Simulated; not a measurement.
The gradient vanishes at this geometry of C2H9FSi2.

```xyz
14

F     -0.4225     1.9821     1.2838
Si     2.0565    -0.4240    -0.1187
C     -1.3194    -1.2761     0.4514
Si    -0.2396    -0.0723    -0.5113
C     -0.7088     1.7255    -0.0734
H      2.8672     0.6037    -0.8206
H      2.3722    -0.3671     1.3300
H      2.4594    -1.7603    -0.6285
H     -1.1916    -1.1339     1.5263
H     -1.0649    -2.3112     0.2146
H     -2.3751    -1.1263     0.2128
H     -0.5028    -0.2059    -1.9723
H     -0.1535     2.4531    -0.6718
H     -1.7768     1.9129    -0.2223
```
Charge 0, spin multiplicity 1.

Question: A frequency calculation with B3LYP (VWN5)/def2-TZVP, restricted as run follows. What does it show?

Answer: Minimum. Vibrational wavenumbers (cm⁻¹): 56, 90, 110, 146, 150, 193, 316, 401, 491, 511, 609, 665, 695, 743, 797, 846, 889, 915, 949, 953, 1000, 1234, 1291, 1313, 1460, 1463, 1470, 2178, 2206, 2213, 2222, 3021, 3029, 3069, 3099, 3106. Another start of this set ends 57.8 kcal/mol lower at this level (C[SiH2]C[SiH2]F; C1).
